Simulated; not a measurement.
Ni3+, configuration [Ne] 3s1.5 3p6 3d7.5 (fractional occupations, a model configuration). Calculated with a radial shooting solver on a logarithmic mesh with Libxc functionals: Dirac Kohn-Sham, PBE, spin-unpolarised, spherical densities, finite nucleus; open shells fill j = l - 1/2 first; Fermi nuclear charge, rms radius 3.7757 fm.

Unscreened Slater integrals over Kohn-Sham orbitals (cm^-1). Large and small components are both included.

integral          value
F0(3d5/2,3d5/2)  226870
F2(3d5/2,3d5/2)  105620
F4(3d5/2,3d5/2)   65834
F0(3d5/2,3d3/2)  227390
F2(3d5/2,3d3/2)  105850
G2(3d5/2,3d3/2)  105750
G4(3d5/2,3d3/2)   65916
F0(3d5/2,3p3/2)  240270
F2(3d5/2,3p3/2)  114010
G1(3d5/2,3p3/2)  140690
G3(3d5/2,3p3/2)   85636
F0(3d5/2,3p1/2)  241660
G3(3d5/2,3p1/2)   86111
F0(3d3/2,3d3/2)  227920
F2(3d3/2,3d3/2)  106090
F0(3d3/2,3p3/2)  240850
F2(3d3/2,3p3/2)  114270
G1(3d3/2,3p3/2)  140920
G3(3d3/2,3p3/2)   85786
F0(3d3/2,3p1/2)  242250
G1(3d3/2,3p1/2)  141990
F0(3p3/2,3p3/2)  257120
F2(3p3/2,3p3/2)  128650
F0(3p3/2,3p1/2)  258700
G2(3p3/2,3p1/2)  129300
F0(3p1/2,3p1/2)  260310

Run time: the run behind this took 0.11 s of wall time on one thread of Arm Neoverse N1. The host was shared with other jobs.
